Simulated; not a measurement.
Sb V, 47 electrons, occupied as [Kr] 4d10 5s1 (the NIST ground configuration).

Method: scalar-relativistic Kohn-Sham, r2SCAN, spin-polarised, spherical densities, finite nucleus; open shells are filled with parallel spins first (spin-orbit coupling, left out, can overturn this in heavy ions); meta-GGA in the generalised Kohn-Sham scheme; Fermi nuclear charge, rms radius 4.6802 fm; computed with a radial shooting solver on a logarithmic mesh with Libxc functionals.

Energy parts (eV):
part                       energy
total                 -176295.889
kinetic                184390.458
electron-nucleus      -424342.082
Hartree                 68269.273
exchange-correlation    -4613.538

Orbitals (lengths in bohr, moments of r in powers of bohr; r(max) is where P^2 peaks):
orbital,occ.,eigenvalue (eV),<r^2>,<r^4>,<r>,r(max)
1s up,1,-30403.58,0.001094,3.131e-06,0.02843,0.01835
1s down,1,-30403.52,0.001094,3.131e-06,0.02843,0.01835
2s up,1,-4679.182,0.01772,0.0005401,0.1226,0.1036
2s down,1,-4679.174,0.01772,0.0005401,0.1226,0.1036
2p up,3,-4202.143,0.01401,0.0003898,0.1071,0.08306
2p down,3,-4202.123,0.01401,0.0003898,0.1071,0.08307
3s up,1,-958.4436,0.1244,0.02359,0.3298,0.2995
3s down,1,-958.3896,0.1243,0.02358,0.3298,0.2995
3p up,3,-801.8365,0.1250,0.02497,0.3282,0.2931
3p down,3,-801.7791,0.1250,0.02496,0.3282,0.2931
3d up,5,-563.3033,0.1106,0.02252,0.3054,0.2447
3d down,5,-563.2527,0.1106,0.02251,0.3054,0.2447
4s up,1,-195.5091,0.7087,0.7434,0.7920,0.7234
4s down,1,-195.3586,0.7081,0.7402,0.7918,0.7237
4p up,3,-147.3300,0.8277,1.051,0.8521,0.7627
4p down,3,-147.1652,0.8247,1.038,0.8509,0.7629
4d up,5,-76.8540,1.204,2.505,1.014,0.8447
4d down,5,-76.4747,1.181,2.373,1.005,0.8439
5s up,1,-50.4963,4.242,25.71,1.950,1.781
5s down,0,-47.8481,4.241,26.03,1.946,1.765

The highest occupied level is 5s up at -50.496 eV. The electron density at the nucleus is 2.15e+05 e/bohr^3 (large components only).

Run on one thread of a shared host, so times are rough (Intel(R) Xeon(R) Platinum 8559C): 0.19 s of CPU time, 0.19 s wall, 14 iterations on 2189 mesh points.
